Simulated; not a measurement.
At69+, configuration [Ne] 3s2 3p4.

Method: scalar-relativistic Kohn-Sham, PBE, spin-polarised, spherical densities, finite nucleus; open shells are filled with parallel spins first (spin-orbit coupling, left out, can overturn this in heavy ions); Fermi nuclear charge, rms radius 5.5391 fm; computed with a radial shooting solver on a logarithmic mesh with Libxc functionals.

Energy parts (eV):
| part | energy |
|---|---|
| total | -465410.41 |
| kinetic | 550021.71 |
| electron-nucleus | -1051628.46 |
| Hartree | 41599.87 |
| exchange-correlation | -5403.54 |

Orbitals (lengths in bohr, moments of r in powers of bohr; <r^-3> diverges for s and p1/2; r(max) is where P^2 peaks):
\begin{tabular}{lrrrrr}
orbital & occ. & eigenvalue (eV) & <r> & r(max) & <r^-3> \\ \hline
1s up & 1 & -101802.1 & 0.01529 & 0.009302 & - \\
1s down & 1 & -101793.2 & 0.01528 & 0.009301 & - \\
2s up & 1 & -23115.39 & 0.06372 & 0.05408 & - \\
2s down & 1 & -23109.33 & 0.06371 & 0.05409 & - \\
2p up & 3 & -20554.32 & 0.05811 & 0.04526 & 34900 \\
2p down & 3 & -20545.53 & 0.05811 & 0.04528 & 34890 \\
3s up & 1 & -9218.052 & 0.1551 & 0.1469 & - \\
3s down & 1 & -9192.537 & 0.1551 & 0.1469 & - \\
3p up & 3 & -8473.659 & 0.1546 & 0.1459 & 9774 \\
3p down & 1 & -8448.312 & 0.1547 & 0.1459 & 9767 \\
\end{tabular}

The highest occupied level is 3p down at -8448.3 eV. The density falls to 0.001 e/bohr^3 at r = 0.49 bohr. For comparison, the ionisation energy in NIST's Atomic Spectra Database is 8330 eV (theoretical). In exact Kohn-Sham theory the highest level is minus the ionisation energy, but local and semilocal functionals leave it too shallow, through self-interaction and a potential that decays too fast; potentials with the right tail come closer.

The calculation behind this took 0.13 s on one thread (processor not recorded).
